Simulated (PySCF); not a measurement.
Trends in electronic spectra. Method: TDDFT B3LYP/def2-SVPD, vertical, gas phase, core orbitals frozen in the response (PySCF). Geometries: GFN2-xTB; one conformer of each isolated species. Triplets are in the Tamm–Dancoff approximation. 'Strongest' means the level of largest summed f among the lowest 8 singlets; it needn't be the same kind of state in each.

Task: Rank by computed HOMO energy, lowest first.
A. `O=C(O)C[Si@H](O)[SiH2]S`
B. `O[SiH2]C(F)(F)C(F)(F)F`
C. `O=COC[Si@H](O)[SiH2]S`
D. `N[SiH](N)CC(F)=C(F)F`

Result: B (-8.92 eV), A (-7.08 eV), C (-6.95 eV), D (-6.56 eV).

```json
{"SMILES": "O[SiH2]C(F)(F)C(F)(F)F", "HOMO (eV)": "-8.92", "strongest (eV)": "8.80", "first f ≥ 0.01 (nm)": "154", "f (S1)": "0.002", "α (au)": "57.9", "gap (eV)": "8.12", "S1 mainly": "H→L (98%)"}
{"SMILES": "O=C(O)C[Si@H](O)[SiH2]S", "HOMO (eV)": "-7.08", "strongest (eV)": "5.69", "first f ≥ 0.01 (nm)": "222", "f (S1)": "0.005", "α (au)": "112.1", "gap (eV)": "5.86", "S1 mainly": "H→L (91%)"}
{"SMILES": "O=COC[Si@H](O)[SiH2]S", "HOMO (eV)": "-6.95", "strongest (eV)": "6.34", "first f ≥ 0.01 (nm)": "213", "f (S1)": "0.008", "α (au)": "110.5", "gap (eV)": "6.04", "S1 mainly": "H→L+1 (52%)"}
{"SMILES": "N[SiH](N)CC(F)=C(F)F", "HOMO (eV)": "-6.56", "strongest (eV)": "6.74", "first f ≥ 0.01 (nm)": "197", "f (S1)": "0.006", "α (au)": "81.4", "gap (eV)": "6.51", "S1 mainly": "H→L (90%)"}
```

H and L stand for HOMO and LUMO.

- `O[SiH2]C(F)(F)C(F)(F)F`: Löwdin shares by element: HOMO carbon 22% or more, oxygen 19%, silicon 16%, fluorine 13% or more (atoms not listed hold the other 30%); LUMO silicon 28%, oxygen 19%, hydrogen 18% or more (atoms not listed hold the other 36%).
- `O=C(O)C[Si@H](O)[SiH2]S`: Löwdin shares by element: HOMO sulfur 76%, silicon 11% or more, hydrogen 7% or more; LUMO silicon 36%, carbon 12% or more, oxygen 11% or more (atoms not listed hold the other 42%).
- `O=COC[Si@H](O)[SiH2]S`: Löwdin shares by element: HOMO sulfur 75%, silicon 11% or more, hydrogen 6% or more; LUMO oxygen 36% or more, carbon 31% or more, silicon 6% or more (atoms not listed hold the other 26%).
- `N[SiH](N)CC(F)=C(F)F`: Löwdin shares by element: HOMO carbon 54%, nitrogen 10% or more (atoms not listed hold the other 37%); LUMO silicon 22%, carbon 19% or more, hydrogen 8% or more (atoms not listed hold the other 50%).

Time and hardware: 4 timed runs behind this (TDDFT B3LYP/def2-SVPD; inputs of 12 to 16 atoms) took 99 s to 2 min of wall time each, on one thread of Arm Neoverse N1. The hosts were shared with other jobs, which can slow a run.
